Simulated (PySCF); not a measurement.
**Optical rotation: SMILES C#C[C@H]1[SiH2]N[SiH2][C@H]1F, C$_{4}$H$_{8}$FNSi$_{2}$**

Geometry (Å), atoms numbered from 1 in this order:
```xyz
16

C     3.221    0.162    0.570
C     2.033    0.014    0.610
C     0.604   -0.157    0.602
Si   -0.392    1.474    0.457
N    -1.855    0.702   -0.083
Si   -1.764   -0.911   -0.705
C     0.140   -1.065   -0.543
F     0.686   -0.611   -1.744
H     4.262    0.289    0.549
H     0.309   -0.654    1.533
H    -0.617    2.100    1.760
H     0.169    2.395   -0.530
H    -2.715    1.220   -0.130
H    -2.455   -1.863    0.171
H    -2.167   -1.004   -2.104
H     0.533   -2.081   -0.424
```

Theory: TDDFT BHandHLYP/aug-cc-pVDZ circular dichroism and optical rotation, one conformer, gas phase (PySCF 2.14.0). Geometry: GFN2-xTB.

The molecule is flexible and this is one conformer; a measurement averages over conformers.

Stereocentres: C3 R, C7 R.

Task: Give the optical rotatory dispersion at 633, 589.3, 546, 436, 405, 365, 355 nm.

Result: [α] in deg dm⁻¹ (g/mL)⁻¹:
```
λ (nm)  origin-invariant length gauge  modified velocity gauge  length gauge (centre of mass)  isotropic polarisability (au)
   633                          -19.1                    -13.4                          -18.4                          102.4
 589.3                          -21.9                    -15.3                          -21.1                          102.8
   546                          -25.3                    -17.6                          -24.3                          103.3
   436                          -37.5                    -25.1                          -35.9                          105.6
   405                          -41.7                    -27.3                          -39.8                          106.6
   365                          -46.3                    -28.3                          -43.9                          108.5
   355                          -46.9                    -27.8                          -44.3                          109.0
```

Task: And for the mirror image at 589.3 nm?

Result: +21.9 deg dm⁻¹ (g/mL)⁻¹ (origin-invariant length gauge): the same size and the opposite sign.

Task: What is the molar rotation [Φ] = [α]·M/100 of the geometry above at 589.3 nm?

Result: With M = 145.28 g/mol, -31.8 deg cm² dmol⁻¹ (origin-invariant length gauge).

The first excitation lies at 6.24 eV (199 nm) with R = +3.2 × 10⁻⁴⁰ esu² cm² (velocity form).

The PySCF run behind this (16 atoms in its input) took 3.2 min (wall time) on one thread of Arm Neoverse N1, with a peak memory of 1.1 GiB. The host was shared with other jobs.
